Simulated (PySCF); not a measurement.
Choosing a molecule for a target property.

All species are isolated and taken at one optimised geometry, non-relativistic unless stated; the electronic structure was computed with PySCF and density fitting.

Dipoles, sizes and rotational constants follow the conformer. The torsions of the flexible species, by atom-mapped SMILES:
- `[CH3:1][O:2]/[C:3]([C:4]#[N:5])=[C:6](/[F:7])[C:8]#[N:9]`: C1–O2–C3–C4 0°
- `[CH2:1]=[CH:2][CH2:3][C@:4]1([SiH3:5])[CH:6]=[CH:7][O:8][SiH2:9]1`: C1–C2–C3–C4 112°, C2–C3–C4–Si5 60°
- `[N:1]#[C:2]/[C:3]([Cl:4])=[CH:5]\[CH2:6][CH2:7][CH2:8][SH:9]`: C3–C5–C6–C7 113°, C5–C6–C7–C8 177°, C6–C7–C8–S9 -178°, H–S9–C8–C7 -64°
- `[N:1]#[C:2][C:3]1=[N:4][C@@H:5]1[C:6]([F:7])([F:8])[F:9]`: N4–C5–C6–F7 -159°

(1) Wanted: HOMO energy between -9 eV and -7.3 eV (PBE0/pcSseg-1) and smallest rotational constant below 1 GHz (GFN2-xTB), at GFN2-xTB geometries. Which candidate meets both?
A. `[SiH3][C@@]1(CC=C)C=CO[SiH2]1`
B. `C(=C\Cl)/F`
C. `CO/C(C#N)=C(/F)C#N`
D. `C[C@@]1([C@@H](O[S@@](O1)=O)C)F`
E. `N#C/C(=C\CCCS)Cl`
F. `N#CC1=N[C@@H]1C(F)(F)F`

(2) Wanted: dipole moment below 0.6 D (PBE0/pcSseg-1) and HOMO–LUMO gap above 6.2 eV (PBE0/pcSseg-1), at GFN2-xTB geometries. Which candidate meets both?
A. `F/C=C/Cl`
B. `C(C/C=C(/Cl)C#N)CS`
C. `C[C@@H]1O[S@](=O)O[C@@]1(C)F`
D. `N#CC1=N[C@@H]1C(F)(F)F`
E. `C1O[SiH2][C@]([SiH3])(CC=C)C=1`

Answers

(1) C. Computed values:
```
                        species  HOMO energy  smallest rotational constant
         N#CC1=N[C@@H]1C(F)(F)F     -9.39 eV                     0.956 GHz
C[C@@]1([C@@H](O[S@@](O1)=O)C)F     -8.26 eV                     1.094 GHz
             CO/C(C#N)=C(/F)C#N     -7.82 eV                     0.865 GHz
                     C(=C\Cl)/F     -7.49 eV                     2.377 GHz
               N#C/C(=C\CCCS)Cl     -7.08 eV                     0.346 GHz
  [SiH3][C@@]1(CC=C)C=CO[SiH2]1     -6.48 eV                     0.765 GHz
```

(2) A. Computed values:
```csv
species,dipole moment,HOMO–LUMO gap
F/C=C/Cl,0.22 D,7.34 eV
C1O[SiH2][C@]([SiH3])(CC=C)C=1,0.93 D,6.43 eV
N#CC1=N[C@@H]1C(F)(F)F,1.91 D,6.06 eV
C(C/C=C(/Cl)C#N)CS,2.74 D,5.26 eV
C[C@@H]1O[S@](=O)O[C@@]1(C)F,3.32 D,7.53 eV
```

Cost: 6 timed runs behind this (PBE0/pcSseg-1 NMR shielding; inputs of 6 to 21 atoms) took 8 to 46 s of wall time each (median 31 s), on one thread of Arm Neoverse N1 or Arm Neoverse V1 (where recorded). Some hosts were shared with other jobs, which can slow a run.
